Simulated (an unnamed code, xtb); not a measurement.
Ligand exchange: CClF3 + CH8OSi2 → CHF3O + CH7ClSi2

Species: CClF3 `FC(F)(F)Cl`, singlet; CH8OSi2 `C[SiH2][SiH2]O`, singlet; CHF3O `OC(F)(F)F`, singlet; CH7ClSi2 `C[SiH2][SiH2]Cl`, singlet. The partners trade Cl for OH: C–Cl and Si–OH bonds give way to C–OH and Si–Cl.

Shapes, held fixed at every level: PBE0-D4/def2-TZVP. Flexible molecules stand in one conformer, not always the lowest. Programs: unnamed code, xtb 6.7.1. Electronic energies: no zero-point or thermal term.

**Question.** Estimate ΔE of this reaction.

**Answer.** The highest level, CCSD(T)/CBS estimate, gives ΔE = -65.9 kJ/mol; the levels span -70.6 to -27.0. The column of differences is taken from that level and isn't an error. No measured value is set beside it here. The CBS estimate extrapolates MP2 from def2-TZVPP and def2-QZVPP and adds CCSD(T) − MP2 in the triple-zeta set, cores frozen. Core time is wall time times threads, on shared x86 and Arm servers, and rough.

| level | kind | ΔE (kJ/mol) | less CCSD(T)/CBS estimate | core time (sum over the molecules) |
| --- | --- | --- | --- | --- |
| GFN1-xTB | semi-empirical | -27.0 | +38.9 | – |
| PBE-D4/def2-TZVPP | GGA | -62.2 | +3.7 | 23 s |
| B3LYP-D4/def2-TZVPP | global hybrid | -63.4 | +2.5 | 41 s |
| B2PLYP/def2-TZVPP | double hybrid | -64.2 | +1.7 | 47 s |
| MP2/def2-TZVPP | perturbation theory | -66.8 | -0.9 | – |
| CCSD(T)/def2-TZVPP | coupled cluster or CI | -67.9 | -2.0 | 14 min |
| CCSD/def2-TZVPP | coupled cluster or CI | -70.6 | -4.7 | – |
| CCSD(T)/CBS estimate | coupled cluster or CI | -65.9 | 0.0 | 17 min |

Run times: CCSD(T)/def2-TZVPP single point in the unnamed code (4 runs, 5 to 12 atoms), 14 s to 1.8 min each on 2 to 4 threads. Some hosts were shared, and the unnamed code was a development build.
